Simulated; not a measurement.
A set of 12 reactions (group exchange), with CCSD(T)/CBS values in kJ/mol:

| reaction | ΔE |
| --- | --- |
| `BC=O` + `BC(CF)N=C` → `BC(B)CF` + `C=NC=O` | -91.7 |
| `O=CO[SiH3]` + `F[SiH]1BC1` → `F[SiH]1CB1[SiH3]` + `O=CO` | 60.8 |
| `[CH3][Al]([Cl])[SiH](O)F` + `BS` → `[CH3][Al]([Cl])[BH]S` + `O[SiH2]F` | 0.4 |
| `F[SiH2]C1=C[SiH2]1` + `CCCOCF` → `C[SiH2]C1=C[SiH2]1` + `FCCOCF` | 175.3 |
| `BCS[SiH](F)Cl` + `[SiH3]N[SiH3]` → `B[SiH2]N[SiH3]` + `CS[SiH](F)Cl` | 51.4 |
| `O[SiH](F)[TeH]` + `C=C(C)I` → `C[Te][SiH](O)F` + `C=CI` | 13.5 |
| `BN(C)[SiH2][SiH3]` + `ClC1(Cl)CC1` → `[SiH3]C1(Cl)CC1` + `BN(C)[SiH2]Cl` | -179.4 |
| `[BH2][GeH2][Br]` + `OC(O)CF` → `F[CH2][GeH2][Br]` + `BC(O)O` | 14.4 |
| `[OH][AlH][CH2][SeH]` + `N=C[SiH3]` → `N=C([SiH3])[SeH]` + `[CH3][AlH][OH]` | -21.2 |
| `C#C[SiH2][SiH2]C` + `OCC=S` → `C[SiH2]CC=S` + `C#C[SiH2]O` | -176.3 |
| `B[Si](C)(F)S` + `CC(C)Br` → `C[Si](C)(F)S` + `BC(C)Br` | -78.5 |
| `CO[SiH](O)O[SiH2]O` + `[CH3][SnH3]` → `O[SiH2][CH2][SnH3]` + `CO[SiH](O)O` | 120.9 |

Gas-phase electronic energies from the program, PBE0-D4/def2-TZVP geometries. CCSD(T)/CBS adds triple-zeta CCSD(T) − MP2 to the extrapolated MP2 energy (def2 sets, frozen cores). This one scheme is used for every species. DFT in def2-TZVPP. B3LYP here is the variant with VWN-RPA as its local correlation; programs differ in this. def2 core potentials past Kr. For Br, Ge, I, Se, Sn, Te outer-core shells are correlated without core-valence functions, which leaves a few kJ/mol of doubt a bond. Scalar relativity is left out up to krypton. Each species was taken in one conformer, which may not be the lowest. Close contacts that the SMILES don't draw, and that count in the energies: S···B 2.11 Å in `BCS[SiH](F)Cl`; O···B 1.66 Å in `BC(O)O`; Se···Al 2.72 Å in `[OH][AlH][CH2][SeH]`; S···B 2.10 Å in `B[Si](C)(F)S`.

(1) Give the mean, mean absolute and largest difference (level minus CCSD(T)/CBS, kJ/mol) for: r2SCAN-D4, B3LYP-D4, B2PLYP, PBE, r2SCAN, PBE0, B3LYP, MP2/def2-TZVPP, SCS-MP2/def2-TZVPP, CCSD/def2-TZVPP, CCSD(T)/def2-TZVPP, HF/def2-QZVPP, MP2/def2-QZVPP, SCS-MP2/def2-QZVPP. (An estimate is asked.)

The largest T1 diagnostic in the set is 0.021, for `BC=O` (customary mark 0.02).

CCSD(T)/CBS is a level of theory with its own doubt, and the functionals carry their triple-zeta basis error, so these figures describe this set and don't rank the functionals.

Results:

(1) Computed: 
```
             level  mean  mean absolute  largest
         r2SCAN-D4  -0.1            7.5    -13.1
          B3LYP-D4  -0.3            5.7     -9.6
            B2PLYP  -0.6            3.2     -6.2
               PBE   1.0           15.7     34.8
            r2SCAN  -0.1            7.3    -13.1
              PBE0   0.8           10.3     24.5
             B3LYP  -0.5            6.2    -13.3
    MP2/def2-TZVPP  -1.2            5.4     13.6
SCS-MP2/def2-TZVPP  -0.5            3.4    -10.2
   CCSD/def2-TZVPP   0.4            2.9     -7.9
CCSD(T)/def2-TZVPP   0.6            2.0      3.9
     HF/def2-QZVPP  -1.6           18.4    -40.9
    MP2/def2-QZVPP  -1.6            5.8    -14.7
SCS-MP2/def2-QZVPP  -0.9            4.1    -12.7
```

Wall times of runs on species here (5 to 15 atoms): PBE0-D4/def2-TZVPP single point (48 runs), 0.55 to 6.5 s each on 2 to 4 threads, plus one NVIDIA H100 GPU for 2 of the runs; B3LYP-D4/def2-TZVPP single point (48 runs), 0.75 to 9.5 s each on 2 to 4 threads, plus one NVIDIA H100 GPU for 2 of the runs; CCSD(T)/def2-QZVPP single point (3 runs), 12 s to 8 min each on 2 threads, plus one NVIDIA H100 GPU for one of the runs; MP2/def2-QZVPP single point (45 runs), 4.7 to 40 s each on 2 to 4 threads, plus one NVIDIA H100 GPU for 2 of the runs; CCSD(T)/def2-TZVPP single point (48 runs), 1.5 s to 18 min each on 2 to 4 threads, plus one NVIDIA H100 GPU for 3 of the runs; PBE0-D4/def2-TZVP vibrational analysis (34 runs), 8 s to 4.5 min each on 2 to 4 threads. They ran on various AMD EPYC, Arm Neoverse and Intel Xeon processors (where recorded). Some hosts and some GPUs were shared, so the times are rough. The program was a development build.
